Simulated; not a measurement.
A set of 12 reactions (redistribution), with CCSD(T)/CBS values in kJ/mol:

| reaction | ΔE |
| --- | --- |
| `[NH2][Al]([F])[SiH3]` + `O[SiH](F)S` → `[NH2][Al]([OH])[F]` + `F[SiH]([SiH3])S` | -4.0 |
| `BC[SiH](C)F` + `[GeH3][Br]` → `C[SiH](F)[GeH3]` + `BCBr` | 132.9 |
| `CB[TeH]` + `OC[Se]CF` → `CB[Se]CF` + `OC[TeH]` | -6.8 |
| `N[SiH2]O[SiH2]N` + `[NH2][GeH2][NH][GeH2][NH2]` → `N[SiH2][NH][GeH2][NH2]` + `N[SiH2][O][GeH2][NH2]` | 19.4 |
| `[OH][GeH2][NH][SiH](O)O` + `[SiH3][O][GeH3]` → `O[SiH](O)[O][GeH3]` + `[OH][GeH2][NH][SiH3]` | 2.1 |
| `C=C(Cl)[SiH2][SiH3]` + `[SH][In]([Cl])[Cl]` → `C=C(Cl)[SiH2]S` + `[SiH3][In]([Cl])[Cl]` | -17.2 |
| `F[Si]1([SiH3])C[SiH2]1` + `O[SiH]([AlH2])S` → `F[Si]1([AlH2])C[SiH2]1` + `O[SiH]([SiH3])S` | -68.8 |
| `BC(F)CCl` + `F[CH](F)[GeH3]` → `BC(F)F` + `F[CH]([GeH3])CCl` | 2.4 |
| `BC[SiH](C)F` + `BO[SiH2]N` → `BO[SiH2]B` + `C[SiH](F)CN` | 210.0 |
| `[ZnH2]` + `BCC1CO1` → `[ZnH][CH2]C1CO1` + BH₃ | 10.5 |
| `C[B](N)[GaH2]` + `[F][GeH2][SiH2][SiH3]` → `CB(N)[SiH2][SiH3]` + `[F][GeH2][GaH2]` | -21.0 |
| `C#[C][Al]([F])[Cl]` + `BB(C)F` → `C#[C][Al]([F])[F]` + `BB(C)Cl` | 11.6 |

Calculated with an electronic-structure code (gas phase, PBE0-D4/def2-TZVP geometries, no zero-point term in ΔE). CCSD(T)/CBS adds triple-zeta CCSD(T) − MP2 to the extrapolated MP2 energy (def2 sets, frozen cores). This one scheme is used for every species. Functionals use def2-TZVPP. Elements past krypton have def2 core potentials. For Br, Ga, Ge, In, Se, Te outer-core shells are correlated without core-valence functions, which leaves a few kJ/mol of doubt a bond. Scalar relativity is left out up to krypton. Each species was taken in one conformer, which may not be the lowest. Close contacts that the SMILES don't draw, and that count in the energies: Br···B 2.32 Å in `BCBr`; H···Si 1.64 Å in `F[Si]1([SiH3])C[SiH2]1`; S···Al 2.49 Å in `O[SiH]([AlH2])S`.

Question: Give the mean, mean absolute and largest difference (level minus CCSD(T)/CBS, kJ/mol) for: r2SCAN-D4, PBE0-D4, ωB97X-V, ωB97M-V, B2PLYP, PBE0, MP2/def2-TZVPP, CCSD/def2-TZVPP, CCSD(T)/def2-TZVPP, HF/def2-QZVPP, SCS-MP2/def2-QZVPP, HF/CBS(def2), MP2/CBS(def2), CCSD/CBS(def2). (Estimate.)

Answer: The calculation gave: 
| level | mean | mean absolute | largest |
| --- | --- | --- | --- |
| r2SCAN-D4 | 1.0 | 2.8 | 8.1 |
| PBE0-D4 | 0.6 | 3.9 | 11.5 |
| ωB97X-V | 1.3 | 3.9 | -7.9 |
| ωB97M-V | 2.8 | 4.7 | 11.9 |
| B2PLYP | 0.7 | 2.1 | 5.0 |
| PBE0 | 0.7 | 4.4 | 12.9 |
| MP2/def2-TZVPP | 0.6 | 3.2 | 11.0 |
| CCSD/def2-TZVPP | 1.1 | 2.4 | 5.4 |
| CCSD(T)/def2-TZVPP | 0.5 | 1.5 | -2.9 |
| HF/def2-QZVPP | 4.3 | 9.5 | 36.8 |
| SCS-MP2/def2-QZVPP | 0.1 | 2.2 | 8.3 |
| HF/CBS(def2) | 4.3 | 9.4 | 36.9 |
| MP2/CBS(def2) | 0.1 | 3.6 | 13.8 |
| CCSD/CBS(def2) | 0.5 | 1.5 | 5.7 |

The largest T1 diagnostic in the set is 0.016, for `[ZnH2]` (customary mark 0.02).

CCSD(T)/CBS is a level of theory with its own doubt, and the functionals carry their triple-zeta basis error, so these figures describe this set and don't rank the functionals.

Wall times of runs on species here (3 to 15 atoms): PBE0-D4/def2-TZVPP single point (47 runs), 0.45 to 12 s each on 2 to 4 threads, plus one NVIDIA H100 GPU for 5 of the runs; wB97X-V/def2-TZVPP single point (47 runs), 1.3 to 32 s each on 2 to 4 threads, plus one NVIDIA H100 GPU for 5 of the runs; CCSD(T)/def2-QZVPP single point (2 runs), 4.6 to 14 s each on 2 threads, plus one NVIDIA H100 GPU for one of the runs; wB97M-V/def2-TZVPP single point (47 runs), 1.5 to 44 s each on 2 to 4 threads, plus one NVIDIA H100 GPU for 5 of the runs; PBE0-D4/def2-TZVP relaxation (47 runs), 2 to 86 s each on 2 to 4 threads, plus one NVIDIA H100 GPU for 8 of the runs; PBE0-D4/def2-TZVP vibrational analysis (28 runs), 3.5 s to 5.3 min each on 2 to 4 threads. They ran on various AMD EPYC, Arm Neoverse and Intel Xeon processors (where recorded). Some hosts and some GPUs were shared with other jobs. The program was a development build.
